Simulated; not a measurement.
Values are calculated unless marked as measured or tabulated.
Cn, configuration [Rn] 5f14 6d10 7s2 (a chosen configuration; the ground configuration is not known). Code: a radial shooting solver on a logarithmic mesh with Libxc functionals. Model: non-relativistic Kohn-Sham, BLYP, spin-polarised, spherical densities, point nucleus; relativity is left out, which matters for an element this heavy.

Local quantities along the radius. ELF = 1/(1 + alpha^2) is the electron localisation function; alpha = (tau - tau_W)/tau_unif compares the Pauli kinetic energy density with that of the uniform gas (summed over spins).

```
   r/bohr * ELF (the largest magnitude, 0.999, reaches the edge; | marks zero)
0.0008483 |                                                      *
0.0009955 |                                                      *
 0.001178 |                                                      *
 0.001382 |                                                      *
 0.001622 |                                                      *
 0.001903 |                                                      *
 0.002233 |                                                      *
 0.002621 |                                                      *
 0.003076 |                                                      *
 0.003609 |                                                      *
 0.004236 |                                                      *
 0.004971 |                                                      *
  0.00588 |                                                     *
   0.0069 |                                                     *
 0.008097 |                                                   *
 0.009502 |                                                *
  0.01115 |                                          *
  0.01309 |                                 *
  0.01536 |                        *
  0.01802 |                  *
  0.02115 |                  *
  0.02482 |                       *
  0.02912 |                               *
  0.03445 |                                    *
  0.04043 |                                     *
  0.04744 |                                 *
  0.05568 |                          *
  0.06534 |                     *
  0.07667 |                       *
  0.08998 |                              *
   0.1056 |                                   *
   0.1239 |                                *
   0.1454 |                       *
    0.172 |                    *
   0.2019 |                            *
   0.2369 |                                     *
    0.278 |                                    *
   0.3262 |                       *
   0.3828 |             *
   0.4492 |                       *
   0.5272 |                                     *
   0.6186 |                                     *
    0.726 |                           *
    0.852 |                  *
    1.008 |                     *
    1.183 |                                *
    1.388 |                                    *
    1.629 |                                 *
    1.911 |                         *
    2.243 |                 *
    2.632 |              *
    3.089 |              *
    3.625 |                  *
    4.254 |                         *
    5.032 |                                 *
    5.905 |                                       *
    6.929 |                                          *
    8.132 |                                            *
    9.543 |                                            *
     11.2 |                                           *
```

On this mesh the ELF has minima near r = 0.021, 0.065, 0.17, 0.38, 0.85, 2.6 bohr, which separate the shells, and maxima near 0.040 (0.69), 0.11 (0.65), 0.24 (0.69), 0.53 (0.69), 1.4 (0.68).

Run time: the run behind this took 0.37 s on one thread (processor not recorded).
